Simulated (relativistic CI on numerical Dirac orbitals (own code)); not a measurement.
Radial Dirac CI calculation of Sg I.

Command:

```sh
python run_levels.py task.json out
```

Input:

```
atom Sg  Z=106  charge=0  electrons=106
nucleus A=269  rms_radius_fm=6.5633
hamiltonian dirac-coulomb  breit=off  qed=on  c_scale=1
orbitals kli  potential=per-configuration
slater_scale 1
correlation none
mixing on
grid step=0.008 r_max=323.6
scf mixing=0.4 start=green max_iterations=150 tolerance=2e-08 node_fill=0.05
configurations
  [Rn] 5f14 6d4 7s2
end
```

Output:

```
SCF 1: [Rn] 5f14 6d4 7s2
 iter      energy (Ha)   residual   last orbital (Ha)
    1    -40682.509421   2.52e+00     -0.53601
    2    -40709.381409   1.11e+00     -0.28720
    3    -40712.344116   5.77e-01     -0.34116
    4    -40713.332151   7.48e-02     -0.38073
    5    -40713.354608   1.10e-02     -0.38350
    6    -40713.357359   1.95e-03     -0.38515
    7    -40713.357692   5.70e-04     -0.38568
    8    -40713.357709   4.28e-04     -0.38555
    9    -40713.357779   6.47e-05     -0.38566
   10    -40713.357768   5.02e-06     -0.38567
   11    -40713.357768   9.26e-07     -0.38568
   12    -40713.357768   2.41e-08     -0.38568
   13    -40713.357768   1.60e-08     -0.38568
orbital energies (Ha): 5f5/2 -1.2904  5f7/2 -1.1568  6s -3.4311  6p1/2 -2.3376  6p3/2 -1.4180  7s -0.3857  6d3/2 -0.2992  6d5/2 -0.2495
configuration averages (Ha): Dirac-Coulomb, Breit, QED
  6d4                         -40713.357768    0.000000   45.956385
levels: no., configuration, term, J, E (cm-1), weight
   1 6d4                    5D   0                0.0  0.66
   2 6d4                    5D   1             2837.8  0.85
   3 6d4                    5D   2             5661.2  0.91
   4 6d4                    5D   3             8061.1  0.86
   5 6d4                    5D   4             9716.9  0.62
   6 6d4                    3P   0            13689.9  0.52
   7 6d4                    3H   4            14582.5  0.59
   8 6d4                    3G   3            17535.9  0.65
   9 6d4                    3H   5            18311.3  0.78
  10 6d4                    3F   2            18414.1  0.71
  11 6d4                    3P   1            18895.2  0.76
  12 6d4                    3H   6            20040.8  0.70
  13 6d4                    3G   4            22048.2  0.64
  14 6d4                    3D   2            23181.1  0.46
lowest total energy -40667.522993 Ha
end: converged
```

Against the reference input this run has: nuclear radius 6.5633 fm, Breit term off, grid step 0.008. The reference run ends at -40613.570166 Ha with Breit and QED terms. With a changed speed of light or nuclear radius the levels are not those of the real ion, and the QED model is not rescaled.

With so few configurations and no correlation, terms lie too far apart (by 10 to 50 % or more near neutrality), their order can be wrong, and levels of other configurations are missing. Terms and fine structure of an open d or f shell near neutrality can be off by tens of per cent either way.
